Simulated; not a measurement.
Species: C3H9N, SMILES `CC(C)N` (charge 0, multiplicity 1).

Q: Give a relaxed geometry from B3LYP-D3(BJ)/def2-TZVP.

A: This is not unique; one that fits is the end point of this relaxation (other conformers can exist; outside a Z-matrix the atoms follow the SMILES, hydrogens last).
Bond lengths (Å): C1–C2 1.524, C1–H5 1.094, C1–H6 1.091, C1–H7 1.090, C2–C3 1.531, C2–N4 1.468, C2–H8 1.095, C3–H9 1.092, C3–H10 1.093, C3–H11 1.094, N4–H12 1.016, N4–H13 1.014. Bond angles (°): C2–C1–H5 110.4, C2–C1–H6 111.1, C2–C1–H7 110.6, H5–C1–H6 107.7, H5–C1–H7 108.1, H6–C1–H7 108.8, C1–C2–C3 111.4, C1–C2–N4 108.8, C1–C2–H8 108.1, C3–C2–N4 113.9, C3–C2–H8 108.1, N4–C2–H8 106.3, C2–C3–H9 110.9, C2–C3–H10 111.6, C2–C3–H11 110.4, H9–C3–H10 107.9, H9–C3–H11 108.0, H10–C3–H11 107.9, C2–N4–H12 109.9, C2–N4–H13 110.6, H12–N4–H13 106.7.
